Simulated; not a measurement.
Job for the program: SC-NEVPT2 on CASSCF(2,2)/cc-pVDZ on CH7BO (SMILES B.CO), a point of a bond scan (R = 3.262 Å).

Input:
```yaml
crystal:
  periodic: [false, false, false]
  atoms:
    - {symbol: B, position_ang: [-1.28611988, -0.28226330, -0.59952061]}
    - {symbol: H, position_ang: [-2.42723929, -1.55058290, 2.18071205]}
    - {symbol: H, position_ang: [-1.57222308, 0.87008854, -0.78464485]}
    - {symbol: H, position_ang: [-1.36847053, -1.00157758, -1.55995354]}
    - {symbol: C, position_ang: [0.79499323, 0.50931262, 0.81305449]}
    - {symbol: O, position_ang: [0.36802072, -0.21634537, -0.36034185]}
    - {symbol: H, position_ang: [0.34598128, 0.07549343, 1.70621179]}
    - {symbol: H, position_ang: [0.43840375, 1.52556409, 0.67830031]}
    - {symbol: H, position_ang: [1.88229508, 0.49119923, 0.86493252]}
    - {symbol: H, position_ang: [0.69924440, -1.12255278, -0.33303041]}
basis:
  gaussian:
    orbitals: cc-pVDZ
    pivot_positions_ang: [[-1.28611988, -0.28226330, -0.59952061], [-2.42723929, -1.55058290, 2.18071205], [-1.57222308, 0.87008854, -0.78464485], [-1.36847053, -1.00157758, -1.55995354], [0.79499323, 0.50931262, 0.81305449], [0.36802072, -0.21634537, -0.36034185], [0.34598128, 0.07549343, 1.70621179], [0.43840375, 1.52556409, 0.67830031], [1.88229508, 0.49119923, 0.86493252], [0.69924440, -1.12255278, -0.33303041]]
magnetization: {spin_polarized: false}
correlation: {method: sc_nevpt2, electrons: outside_noble_gas, active_space: {window: {electrons: 2, orbitals: 2}}}
output: {orbitals: {seedname: ./end}}
```

Program output:

```
WARN dft: RAYON_NUM_THREADS=1 ignored (pool sized by the plan → 1); use --threads N
Functional definition: HF
integrals: 0.02 GiB planned
813 factors; integrals over basis functions are off by at most 4.1e-4 eV
mean field: 0.13 GiB planned
mean field evaluation 1: about -3841.3121 eV, gradient 2.3e1 eV
mean field evaluation 2: about -3841.3118 eV, gradient 2.3e1 eV
mean field evaluation 4: about -3843.6761 eV, gradient 2.8e0 eV
mean field evaluation 8: about -3843.7092 eV, gradient 2.0e-4 eV
mean field -3843.70916758 eV, -141.2537065489 hartree, gradient 2.7e-6 eV, S^2 0.000000; 0 other end points of the search recorded, 0 dependent functions left out; unrestricted orbitals would lower it
reference -3843.70916758 eV, -141.2537065489 hartree; 13, 13 occupied and 64, 64 virtual orbitals, 813 factors
configuration interaction: 0.16 GiB planned
configuration interaction: 0.00 GiB planned
state -3845.71128540 eV, -141.3272830217 hartree
state -3845.71128540 eV, -141.3272830217 hartree; corrected -3857.28478571 eV, -141.7526013133 hartree
Total energy: -3857.28478571 eV, -141.7526013133 hartree
```

The calculation finished and met its thresholds.

Cost: around 2.5 core-seconds (rough).
